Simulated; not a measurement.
An input meant for the cluster Hg₃O₂ (charge 0, singlet).

```yaml
crystal:
  periodic: [false, false, false]
  atoms:
    - {symbol: Hg, position_ang: [-0.227785, -1.492740, -2.022209]}
    - {symbol: Hg, position_ang: [1.802926, -1.291687, 1.198996]}
    - {symbol: Hg, position_ang: [1.119496, 1.460262, -0.797719]}
    - {symbol: O, position_ang: [-1.828092, 0.930113, 1.096252]}
    - {symbol: O, position_ang: [-0.866545, 0.394052, 0.524680]}
basis:
  gaussian: {orbitals: def2-SVP}
total_charge: 4
magnetization: {spin_polarized: true, initial_magnetization: 0}
hamiltonian: {xc: {name: PBE-QIDH}}
scf: {lower_state_search: off}
```

```sh
$ dft run in.yaml --threads 4 --pin off --events-out ev --progress --plain --max-ram 4787MiB
```

It prints (some lines left out):

```
Functional definition: PBE-QIDH
1237 factors; integrals over basis functions are off by at most 3.8e-4 eV
mean field evaluation 1: about -16254.2087 eV, gradient 1.8e2 eV
mean field evaluation 2: about -16255.2882 eV, gradient 1.8e2 eV
mean field evaluation 4: about -16095.6644 eV, gradient 2.3e2 eV
mean field evaluation 8: about -16480.5787 eV, gradient 3.6e1 eV
mean field evaluation 16: about -16516.7462 eV, gradient 3.9e-2 eV
mean field evaluation 32: about -16518.2161 eV, gradient 5.6e-5 eV
mean field -16518.21609229 eV, -607.0332449428 hartree, gradient 7.3e-6 eV, S^2 1.454142; 0 other end points of the search recorded, 0 dependent functions left out
2 core orbitals not correlated: weight in the atoms' cores, before any rotation towards them, 1.000 or more for the frozen orbitals, at most 0.000 for the correlated occupied ones
reference -16518.21611008 eV, -607.0332455966 hartree; 34, 34 occupied and 88, 88 virtual orbitals, 1237 factors
second order -38.55145894 eV of doubles, -0.00000000 eV of singles
Total energy: -16531.06659640 eV, -607.5054922582 hartree
Checks for a lower state left out: stability, starts, cluster_reference, orbital_swaps, neighbouring_geometries, increment
```

In this input the charge is far from what the species holds (4 typed, 0 meant). The calculation finished and met its thresholds. The result belongs to that input, not to the species as meant.

In the def2 sets Hg takes a core potential; there is no spin–orbit coupling. Correlated methods freeze 2 core orbitals; core or outer-core shells of Hg are correlated, in sets that lack core-valence functions. The unrestricted singlet has broken spin symmetry (⟨S²⟩ up to 1.45).

Run time: the run behind this (5 atoms in its input) took 16 s of wall time on 4 threads of Intel Xeon at 2.5 GHz. The host was shared, and the program was a development build.
